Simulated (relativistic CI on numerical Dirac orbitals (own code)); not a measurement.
**One change at a time: Hs**

Base calculation: Dirac-Coulomb-Breit CI, KLI orbitals optimised for each configuration, model QED, valence Slater integrals scaled by 0.85, P86 correlation energy added to each configuration.

Configurations in the expansion (outside the closed core [Rn] 5f14): 6d⁶7s², 6d⁷7s, 6d⁸, 6d⁶7s7p, 6d⁵7s²7p, 6d⁶7s7d, 6d⁷7p, 6d⁵7s²8s, 6d⁵7s²8p, 6d⁵7s²7d, 6d⁶7s8s, 6d⁵7s²9s, 6d⁵7s²6f, 6d⁵7s²9p, 6d⁵7s²8d, 6d⁷7d, 6d⁵7s²10s, 6d⁵7s²7f, 6d⁵7s²10p, 6d⁵7s²5g, 6d⁵7s²9d, 6d⁵7s²10d, 6d⁶7s8p, 6d⁷8s, 6d⁶7s6f. Double excitations out of closed p, d and f shells are left out; levels of such configurations are missing from the list, as are those of other unlisted configurations, and high levels can miss mixing partners.

Variants: (1) valence Slater integrals scaled by 0.75; (2) self-excluded LDA correlation estimate; (3) Breit term removed; (4) QED terms removed. Shifts of the energy above 6d⁶7s² ⁵D4, in cm⁻¹, for the lowest level and the first level of each name with at least 55 % of one term (blank where a level changes its place among those of its configuration and J or its character, or is not in the variant):

```csv
Level,Base,Δ(1),Δ(2),Δ(3),Δ(4)
6d⁶7s² ⁵D4,0.0,0.0,0.0,0.0,0.0
6d⁶7s² ⁵D3,7298.4,+192.0,+9.4,+278.7,-28.4
6d⁶7s² ⁵D1,8620.7,+153.2,-3.7,+294.0,-19.9
6d⁶7s² ³H6,16186.5,-937.3,-13.5,+260.0,-27.7
6d⁷7s ⁵F5,19795.9,+251.9,-261.4,+328.3,+284.9
6d⁶7s² ³D2,22623.8,-1074.9,-37.6,+376.5,+5.6
6d⁷7s ⁵F4,25699.6,+37.8,-260.7,+472.6,+279.8
6d⁷7s ⁵F3,29468.9,-274.3,-227.5,+540.0,+248.9
6d⁶7s² ¹I6,30069.4,-1388.3,-12.3,+560.1,-57.0
```

Correlation outside the listed configurations is missing or only estimated: errors of thousands of cm⁻¹ between configurations and terms are usual at this charge. Rates and lifetimes follow the computed energies and can be off by large factors. The fine structure of a lone outer electron comes out too small, for d and f at times inverted, and misplaced configurations move strength between like terms.

Ionisation energy from the two ground configurations alone: base 7.84 eV; valence Slater integrals scaled by 0.75 7.969 eV; self-excluded LDA correlation estimate 7.984 eV; Breit term removed 7.834 eV; QED terms removed 7.823 eV. The NIST ASD value (semi-empirical) is 7.6 eV. The gap of more than 2 % comes from missing correlation, or from a tabulated value that is itself an estimate.

LS names give the leading component of a level, which can be under half, so a name can repeat, a term be missing and a line seem to break the LS rules.

Timing: 5 timed runs behind this took 7.9 to 9.8 s of wall time each (median 9.7 s), on one thread of Arm Neoverse V1. The hosts were shared, so the times are rough.
